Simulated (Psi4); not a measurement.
stibine (H3Sb), singlet, at a GFN2-xTB geometry (core potentials on Sb).

Input for Psi4:
```
memory 2 GB

molecule {
0 1
  Sb   -0.00127204   -0.00020328    0.05505928
  H    -0.86470800   -1.02953603   -0.96029863
  H    -0.42963901    1.28781420   -0.94169143
  H     1.35922110   -0.24791083   -0.90603314
}

set basis def2-svp

energy('pw6b95')
print_variables()
```

Problem. What does this run give for the total energy, number of basis functions?

Solution. 
The total energy is -242.1647 Eh and the number of basis functions is 41.
